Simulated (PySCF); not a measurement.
# Nonlinear optical response: `Cn1c(Cl)ccc1Br`, C₅H₅BrClN

Geometry (Å), atoms numbered from 1 in this order:
```xyz
13

C    -1.691   -0.464   -0.045
N    -0.262   -0.282   -0.088
C     0.673   -1.286   -0.060
Cl    0.190   -2.927   -0.019
C     1.939   -0.748   -0.072
C     1.779    0.662   -0.106
C     0.425    0.909   -0.111
Br   -0.451    2.552   -0.150
H    -2.041   -0.649    0.983
H    -2.178    0.441   -0.429
H    -1.971   -1.320   -0.672
H     2.868   -1.311   -0.062
H     2.562    1.416   -0.127
```

The calculation used quadratic response B3LYP/def2-SVPD first hyperpolarisability, Taylor convention, gas phase (PySCF). Geometry: PBE0-D3(BJ)/def2-SVP.

The calculation is non-relativistic, which matters for the atoms heavier than Zn.

(1) What is the first hyperpolarisability, and how does it disperse?

(2) Which lowest excitations, dipole and polarisabilities go with it?

## Answers

(1) In au, Taylor convention; the vector part is βᵢ = ⅓ Σⱼ (βᵢⱼⱼ + βⱼᵢⱼ + βⱼⱼᵢ); β∥ is 3/5 of the vector part along the dipole, the dipole points from − to +:
| process | λ (nm) | β vector norm | β∥ | β HRS | depolarisation ratio |
| --- | --- | --- | --- | --- | --- |
| static β(0;0,0) | ∞ | 141.8 | -27.3 | 53.0 | 7.78 |
| second harmonic β(−2ω;ω,ω) | 1550 | 151.3 | -29.6 | 56.7 | 7.64 |
| Pockels β(−ω;ω,0) | 1550 | 144.8 | -28.0 | – | – |
| second harmonic β(−2ω;ω,ω) | 1064 | 163.5 | -32.9 | 61.5 | 7.46 |
| Pockels β(−ω;ω,0) | 1064 | 148.4 | -28.9 | – | – |
| second harmonic β(−2ω;ω,ω) | 694.3 | 206.2 | -46.3 | 78.5 | 6.93 |
| Pockels β(−ω;ω,0) | 694.3 | 158.3 | -31.5 | – | – |

(2) S1 4.49 eV (f = 0.000); S2 5.41 eV (f = 0.007); S3 5.59 eV (f = 0.008); dipole 1.08 D; isotropic α 101.7 au static, 102.3 au at 1550 nm, 102.9 au at 1064 nm, 103.9 au at 775 nm, 104.5 au at 694.3 nm, 106.6 au at 532 nm, 115.2 au at 347.1 nm.

Cost: the PySCF run behind this (13 atoms in its input) took 44 s on one thread of Arm Neoverse V1, with a peak memory of 0.96 GiB. The host was shared with other jobs, which can slow a run.
